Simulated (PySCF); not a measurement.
$^{29}$Si chemical shifts

Computed data (PySCF 2.14.0 with density-fitted response routines): shieldings: GIAO PBE0/pcSseg-1, coordinates at the GFN2-xTB level. No solvent, one computed conformer, fast rotation and ring inversion assumed for equivalent nuclei, non-relativistic Hamiltonian.

Shieldings were converted by a linear fit to measured shifts: $^{29}$Si (scatter 8.9 ppm rms, 25.8 ppm with the 6 outliers that the fit left out vs TMS, solution or neat liquid). Occasional misses reach two or three times the rms, and more in compound classes unlike the fitted ones.

Problem. Give the $^{29}$Si shifts of `CS[SiH2]C[SiH](O)O`, `CC[C@@H]1C[SiH2][SiH2][C@@H](F)[SiH2]1`, `CC(C)(O[SiH2][SiH3])C(F)(F)F`, `COC[SiH2][SiH2]CC(F)(F)F`, `CS[SiH2]OCO[SiH3]`.

Solution. 
| compound | environment | δ (ppm) |
| --- | --- | --- |
| [CH3:1][S:2][SiH2:3][CH2:4][SiH:5]([OH:6])[OH:7] | Si5: silicon bonded to C, 2 O, H | -23.9 |
| [CH3:1][S:2][SiH2:3][CH2:4][SiH:5]([OH:6])[OH:7] | Si3: silicon bonded to C, S, 2 H | -23.9 |
| [CH3:1][CH2:2][C@@H:3]1[CH2:4][SiH2:5][SiH2:6][C@@H:7]([F:8])[SiH2:9]1 | Si9: silicon bonded to 2 C, 2 H, in a 6-membered ring | -38.0 |
| [CH3:1][CH2:2][C@@H:3]1[CH2:4][SiH2:5][SiH2:6][C@@H:7]([F:8])[SiH2:9]1 | Si5: silicon bonded to C, Si, 2 H, in a 6-membered ring | -70.9 |
| [CH3:1][CH2:2][C@@H:3]1[CH2:4][SiH2:5][SiH2:6][C@@H:7]([F:8])[SiH2:9]1 | Si6: silicon bonded to C, Si, 2 H, in a 6-membered ring | -73.6 |
| [CH3:1][C:2]([CH3:3])([O:4][SiH2:5][SiH3:6])[C:7]([F:8])([F:9])[F:10] | Si5: silicon bonded to O, Si, 2 H | -30.9 |
| [CH3:1][C:2]([CH3:3])([O:4][SiH2:5][SiH3:6])[C:7]([F:8])([F:9])[F:10] | Si6: silicon bonded to Si, 3 H | -105.5 |
| [CH3:1][O:2][CH2:3][SiH2:4][SiH2:5][CH2:6][C:7]([F:8])([F:9])[F:10] | Si4: silicon bonded to C, Si, 2 H | -56.4 |
| [CH3:1][O:2][CH2:3][SiH2:4][SiH2:5][CH2:6][C:7]([F:8])([F:9])[F:10] | Si5: silicon bonded to C, Si, 2 H | -72.3 |
| [CH3:1][S:2][SiH2:3][O:4][CH2:5][O:6][SiH3:7] | Si3: silicon bonded to O, S, 2 H | -12.9 |
| [CH3:1][S:2][SiH2:3][O:4][CH2:5][O:6][SiH3:7] | Si7: silicon bonded to O, 3 H | -45.3 |

Cost: 5 timed runs behind this (PBE0/pcSseg-1 NMR shielding; inputs of 17 to 24 atoms) needed 75 s to 2 min of wall time each (median 1.7 min), on one thread of various Arm Neoverse and Intel Xeon processors. The hosts were shared, so the times are rough.
